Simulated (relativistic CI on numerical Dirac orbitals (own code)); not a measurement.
## Calculated levels, Am63+

Calculated at this level of theory: Dirac-Coulomb-Breit CI, KLI orbitals optimised for each configuration, a model potential for QED, unscaled Slater integrals (own radial code, finite nucleus).

Configurations in the expansion (outside the closed core [Ar] 3d10): 4s²4p², 4s²4p4d, 4s4p³, 4s²4d², 4p⁴, 4s²4p4f, 4s4p²4d, 4s²4f², 4s4p²4f, 4p²4d², 4s²4d4f, 4s4p4d², 4p³4d, 4p²4f², 4s4p4d4f, 4p³4f, 4s4p4f², 4p²4d4f, 4s²4d5s, 4s²4p5s, 4s²4f5s, 4s²4p5p, 4s4p4d5s, 4p³5s, 4s²4p5d, 4s4p²5s, 4s4p4f5s, 4s²4p5f, 4p²4d5s, 4s²4p5g, 4s4p²5p, 4p²4f5s, 4s²5s², 4s4p²5d, 4s4p²5f, 4s²4p6s. Levels of other configurations are missing.

The lowest level is 4s²4p² ³P0, with 68 % of that term; Hund's rules for 4s²4p² give ³P with J = 0, in agreement.

```tsv
No.	Configuration	Term	J	E (10³ cm⁻¹)	%	Next component (%)
1	4s²4p²	³P	0	0.0	68	32 ¹S
2	4s²4p²	³P	1	2945.7	100	
3	4s²4p²	¹D	2	2994.7	65	34 ³P
4	4s4p³(2P°)	³P°	2	4205.3	48	25 ⁵S°
5	4s4p³(2D°)	³D°	1	4376.4	30	29 ¹P°
6	4s²4p4d	³F°	2	4795.7	75	20 ¹D°
7	4s²4p4d	³D°	1	5030.1	49	29 ¹P°
8	4s²4p4d	³P°	2	5518.7	47	34 ³D°
9	4s²4p4d	³F°	3	5530.3	49	28 ¹F°
10	4s²4p²	³P	2	5978.7	65	34 ¹D
11	4s4p²(1S)<2S>4d	³D	1	6072.9	46	36 ⁵F
12	4s²4p²	¹S	0	6086.2	67	32 ³P
13	4s4p²(1S)<2S>4d	³D	2	6120.7	30	17 ⁵F
14	4s4p²(1S)<2S>4d	³D	3	6764.5	36	18 ⁵D
15	4s4p²(3P)<4P>4d	³F	2	6860.8	26	25 ³D
16	4s4p³(2D°)	³D°	2	7094.5	49	47 ⁵S°
17	4s4p³(2D°)	³D°	3	7203.7	97	1 4s²4p4d ³F°
18	4s4p³(2P°)	³P°	0	7268.5	95	5 4s²4p4d ³P°
19	4s4p³(2P°)	³P°	1	7365.7	43	18 ³D°
20	4s4p³(2D°)	¹D°	2	7379.7	70	14 ³D°
21	4s4p³(4S°)	³S°	1	7400.1	36	26 ³D°
22	4s²4p4f	³G	3	7503.0	72	19 ¹F
23	4s²4p4f	³F	2	7578.2	46	31 ¹D
24	4s²4p4f	³D	3	7734.5	52	30 ³F
25	4s²4p4f	³G	4	7737.4	42	31 ¹G
26	4s²4p4d	³D°	2	7939.5	49	20 ¹D°
27	4s²4p4d	³F°	3	7954.5	48	37 ¹F°
28	4s²4p4d	³P°	0	7960.3	95	5 4s4p³ ³P°
29	4s²4p4d	³P°	1	7961.3	54	36 ³D°
30	4s²4p4d	³F°	4	8413.6	99	
31	4s²4p4d	³P°	2	8481.0	44	42 ¹D°
32	4s²4p4d	³D°	3	8620.9	63	34 ¹F°
33	4p⁴	³P	2	8630.3	58	28 ¹D
34	4s²4p4d	¹P°	1	8660.1	62	25 ³P°
35	4p⁴	¹S	0	8727.0	55	29 ³P
36	4s4p²(1S)<2S>4f	³F°	2	8793.1	44	33 ⁵G°
37	4s4p²(1S)<2S>4f	³F°	3	8807.9	29	14 ⁵G°
38	4s4p²(3P)<4P>4d	⁵D	0	8904.5	79	14 ³P
39	4s4p²(3P)<4P>4d	⁵D	1	8904.7	51	23 ⁵F
40	4s4p²(3P)<4P>4d	⁵F	2	8912.9	43	21 ³F
41	4s4p²(3P)<4P>4d	⁵F	3	8945.8	42	36 ³F
42	4s4p²(1S)<2S>4f	³F°	4	8995.8	38	18 ⁵D°
43	4s4p²(3P)<4P>4f	³G°	3	9039.6	25	25 ³F°
44	4s4p²(1D)<2D>4d	³G	4	9046.8	32	28 ³F
45	4s4p²(3P)<2P>4d	³F	2	9133.6	63	12 ³P
```

Energies count from the lowest computed level; ° marks odd parity. Percentages are summed over parent terms; the parents shown are those of the largest component, closed shells are left out there, and <> holds an intermediate term.

The mean weight of the leading LS term, summed over parents, in these 45 levels is 55 %, and that of the leading jj configuration (from the same eigenvectors) 97 %, so the LS labels are nominal.

At this charge energies of transitions that change n are usually good to better than 1 %, and those within a shell (Δn = 0) to a few per cent.

LS names give the leading component of a level, which can be under half, so a name can repeat, a term be missing and a line seem to break the LS rules.

Cost: the calculation behind this needed 4.6 s on one thread (processor not recorded).
